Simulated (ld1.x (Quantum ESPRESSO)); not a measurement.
## Logarithmic derivatives: phosphorus, RRKJ

```
Element                 : P (Z = 15)
Generator               : ld1.x (Quantum ESPRESSO) 7.5
Type                    : norm-conserving RRKJ (Kleinman–Bylander form)
Functional              : PBEsol
Relativity              : scalar-relativistic
Frozen core             : [Ne]
Valence charge          : 5
Reference configuration : 3s2 3p1 (charge +2)
Partial waves           : 3s (bound): rc 1.65 bohr; 3p (bound): rc 1.55 bohr; 3d channel at -0.1 Ry: rc 1.55 bohr
Local potential         : the d channel
Core correction         : a·sin(br)/r model core, default radius (core density twice the valence density)
rho0                    : 0.02
```

The phase is arctan(r·u′/u) with u = r·R(r), unwrapped; energies in Ry, scanned from -4 to 5 Ry. A pole is an energy at which the radial function vanishes at the test radius. The pseudo phase is shifted by a multiple of π to meet the all-electron one at the reference energy, and phase errors are pseudo minus all-electron; the curves can meet again beyond the range given. Levels narrower than the energy grid can be missing from the lists of poles.

```tsv
channel	radius (bohr)	reference energy (Ry)	poles, all-electron	poles, pseudo	unbroken range about the reference energy with phases within 0.05 rad	phase error 1 Ry above the reference energy (rad)
s	1.80	-2.49	0.83	-0.10, 2.03	below -0.4	-0.010
p	1.80	-1.78	1.88	1.60	below 3.1	-0.006
d	1.80	-0.10	2.51	2.56	the whole range	+0.001
```

Phases in the p channel:

```json
{"E (Ry)": "-4.00", "all-electron": "1.091", "pseudo": "1.087"}
{"E (Ry)": "-3.52", "all-electron": "1.002", "pseudo": "0.997"}
{"E (Ry)": "-3.04", "all-electron": "0.860", "pseudo": "0.855"}
{"E (Ry)": "-2.56", "all-electron": "0.611", "pseudo": "0.608"}
{"E (Ry)": "-2.08", "all-electron": "0.163", "pseudo": "0.162"}
{"E (Ry)": "-1.60", "all-electron": "-0.447", "pseudo": "-0.448"}
{"E (Ry)": "-1.12", "all-electron": "-0.908", "pseudo": "-0.911"}
{"E (Ry)": "-0.64", "all-electron": "-1.165", "pseudo": "-1.171"}
{"E (Ry)": "-0.16", "all-electron": "-1.312", "pseudo": "-1.321"}
{"E (Ry)": "0.32", "all-electron": "-1.407", "pseudo": "-1.418"}
{"E (Ry)": "0.80", "all-electron": "-1.472", "pseudo": "-1.487"}
{"E (Ry)": "1.28", "all-electron": "-1.522", "pseudo": "-1.540"}
{"E (Ry)": "1.76", "all-electron": "-1.562", "pseudo": "-1.585"}
{"E (Ry)": "2.24", "all-electron": "-1.596", "pseudo": "-1.626"}
{"E (Ry)": "2.72", "all-electron": "-1.627", "pseudo": "-1.666"}
{"E (Ry)": "3.20", "all-electron": "-1.655", "pseudo": "-1.709"}
{"E (Ry)": "3.68", "all-electron": "-1.684", "pseudo": "-1.759"}
{"E (Ry)": "4.16", "all-electron": "-1.714", "pseudo": "-1.824"}
{"E (Ry)": "4.64", "all-electron": "-1.746", "pseudo": "-1.922"}
```

Run time: the calculation behind this took 0.73 s of wall time on one thread (processor not recorded).
